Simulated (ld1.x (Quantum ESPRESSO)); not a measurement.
**PBE RRKJ dataset for zinc (Zn), scalar-relativistic all-electron reference.**

ld1.x (Quantum ESPRESSO) 7.5 input, shortened:

```
&input
   title='Zn', zed=30., rel=1, dft='PBE', iswitch=3,
   config='[Ar] 3d10 4s1.75 4p0.25'
 /
 &inputp
   pseudotype=2, tm=.false., rho0=0.001, lloc=0,
   nlcc=.false.
 /
3
4P  2  1   0.25   0.00  3.00  3.00  0.0
3D  3  2  10.00   0.00  0.80  0.80  0.0
4S  1  0   1.75   0.00  0.70  0.70  0.0
 &test
   configts(1)='3d10 4s1.75 4p0.25'
 /
```

Q: Does this generation succeed?

A: No. ld1.x (Quantum ESPRESSO) 7.5 stopped with "run_pseudo: Errors in PS-KS equation": the pseudo-atom solver did not find the valence states with the expected number of nodes, which is the usual sign of a ghost state. The 4s radius of 0.70 bohr lies inside the outermost node of the all-electron wave at 0.85 bohr. Before that it printed "Warning: n=1, l=0 expected 0 nodes, found 1".

Run time: the run behind this lasted 0.38 s of wall time on one thread (processor not recorded).
